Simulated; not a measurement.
`C[CH](C)[Ga]([OH])[SH]`, relaxed with RKS PBE0-D4/def2-TZVP from a GFN2-xTB geometry. The force threshold is 0.005 eV/Å; the program also tests the step.

Total charge 0; spin multiplicity 1.

Start:

```xyz
15

C     0.870    0.516   -1.528
C     0.708   -0.314   -0.262
C     1.526    0.225    0.904
Ga   -1.334   -0.363    0.226
O    -2.017   -0.866    1.748
S    -3.047    0.204   -1.122
H     0.230    0.133   -2.325
H     1.904    0.485   -1.874
H     0.600    1.556   -1.347
H     1.014   -1.346   -0.466
H     2.591    0.185    0.667
H     1.356   -0.369    1.804
H     1.261    1.261    1.119
H    -1.774   -1.171    2.616
H    -3.890   -0.138   -0.160
```

```csv
step,energy (eV),largest force (eV/Å),largest move (Å)
1,-68506.0550,1.363,0.000
2,-68506.2072,0.747,0.146
3,-68506.2613,0.627,0.086
4,-68506.3080,0.644,0.099
5,-68506.3112,0.773,0.197
6,-68506.3302,0.234,0.200
7 (rejected),-68506.2826,1.580,0.195
8,-68506.3507,0.114,0.098
9 (rejected),-68506.3481,0.180,0.100
10,-68506.3547,0.030,0.050
11,-68506.3549,0.017,0.032
13,-68506.3550,0.013,0.007
15,-68506.3551,0.003,0.006
17,-68506.3551,0.006,0.021
19,-68506.3551,0.017,0.019
21,-68506.3552,0.025,0.016
23,-68506.3553,0.022,0.050
25,-68506.3553,0.021,0.029
27,-68506.3554,0.014,0.045
29,-68506.3554,0.013,0.003
31,-68506.3554,0.009,0.031
33,-68506.3554,0.011,0.015
34,-68506.3554,0.003,0.005
```

End:

```xyz
15

C     0.832    0.588   -1.476
C     0.584   -0.307   -0.267
C     1.453    0.086    0.923
Ga   -1.336   -0.362    0.205
O    -1.974   -0.619    1.862
S    -2.967   -0.110   -1.251
H     0.234    0.290   -2.341
H     1.886    0.551   -1.775
H     0.595    1.634   -1.260
H     0.828   -1.339   -0.547
H     2.515    0.060    0.653
H     1.319   -0.587    1.775
H     1.235    1.101    1.266
H    -1.297   -0.712    2.535
H    -3.906   -0.273   -0.304
```

Hardware: 2 threads of an AMD EPYC 7R13 on a shared host and a share of an NVIDIA H100 80 GB. Wall time 91 s, peak host memory 0.94 GiB.
